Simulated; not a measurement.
Results of a calculation; reference values are marked as such.
Charge is removed step by step from the 3d (averaged over the sub-levels emptied) level of Fm, starting from [Rn] 5f12 7s2. Code: a radial shooting solver on a logarithmic mesh with Libxc functionals. Model: Dirac Kohn-Sham, PBE, spin-unpolarised, spherical densities, finite nucleus; open shells are shared between the two j in proportion to 2j + 1; Fermi nuclear charge, rms radius 5.89 fm (estimated from 0.836 A^(1/3) + 0.57 fm).

\begin{tabular}{lrrr}
removed (e) & E - E(0) (eV) & eigenvalue (eV) & E minus straight line (eV) \\ \hline
0 & 0.000 & -4527.4 & 0.000 \\
0.1 & 453.25 & -4537.7 & -4.716 \\
0.2 & 907.54 & -4548.1 & -8.396 \\
0.3 & 1362.9 & -4558.5 & -11.036 \\
0.4 & 1819.2 & -4569.0 & -12.630 \\
0.5 & 2276.7 & -4579.5 & -13.174 \\
0.6 & 2735.1 & -4590.1 & -12.664 \\
0.7 & 3194.7 & -4600.7 & -11.096 \\
0.8 & 3655.3 & -4611.3 & -8.465 \\
0.9 & 4116.9 & -4622.0 & -4.768 \\
1 & 4579.7 & -4632.7 & 0.000 \\
\end{tabular}

Removing the whole electron costs 4579.7 eV by Delta-SCF, against 4527.4 eV from minus the eigenvalue at the starting occupation. Slater's transition state (half an electron removed) gives 4579.5 eV. Integrating minus the eigenvalue over the occupation (Janak's theorem) gives 4579.7 eV. The mean slope of the eigenvalue, de/dn, is 105 eV per electron.

Timing: 11 timed runs behind this needed 0.21 to 0.23 s of wall time each (median 0.22 s), on one thread (processor not recorded).
